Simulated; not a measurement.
Isolated molecules relaxed with PBE0-D4/def2-TZVP; ΔE leaves out vibrations. CBS: MP2 limit from def2 TZ/QZ plus the TZ coupled-cluster correction, frozen cores. This one scheme is used for every species. Functionals use def2-TZVPP. HSE06 is defined as in plane-wave codes. For Ga outer-core shells are correlated without core-valence functions, which leaves a few kJ/mol of doubt a bond. Scalar relativity is left out up to krypton. Each species was taken in one conformer, which may not be the lowest. Close contacts that the SMILES don't draw, and that count in the energies: Ga···O 2.21 Å in `OB[NH][GaH2]`.

Consider the cleavage of the Ga–Si bond: `[AlH2][SiH2][SiH2][GaH2]` + `NBO` → `OB[NH][GaH2]` + `[AlH2][SiH2][SiH3]`.

```json
{"level": "HSE06", "ΔE (kJ/mol)": "4.8"}
{"level": "RPA@PBE/def2-TZVPP", "ΔE (kJ/mol)": "-21.4"}
```

What does CCSD(T)/CBS give? (Estimate.)

The calculation gave: -12.9 kJ/mol. The listed levels differ from it by 17.7, -8.5 kJ/mol.

Largest T1 diagnostic among the species: 0.014.

From BLYP to BHLYP (50 % exact exchange), in def2-TZVPP and without D4, ΔE moves by −16.0 kJ/mol. At CCSD(T), def2-SVP lies −11.3 kJ/mol from the extrapolated value and def2-TZVPP −4.9 kJ/mol. Leaving LDA and LC-ωPBE aside and taking each functional with its dispersion term where it has one, the values, not all of them listed here, spread over 24.5 kJ/mol, from ωB97X-V to PBE-D4. LDA lies −13.5 kJ/mol from PBE without D4.

CCSD(T)/CBS has its own doubt, a few kJ/mol and more with outer-core shells, so smaller differences from it don't rank the levels.

Wall times of runs on species here (7 to 12 atoms): LC-wPBE/def2-TZVPP single point (4 runs), 1.6 to 4.5 s each; PBE0-D4/def2-TZVPP single point (4 runs), 1.8 to 6 s each; PBE0-D4/def2-TZVP relaxation (4 runs), 15 s to 3.2 min each; PBE0-D4/def2-TZVP vibrational analysis (4 runs), 62 s to 3.9 min each. They ran on 2 to 4 threads of various Arm Neoverse and Intel Xeon processors (where recorded). Some hosts were shared, so the times are rough. The program was a development build.
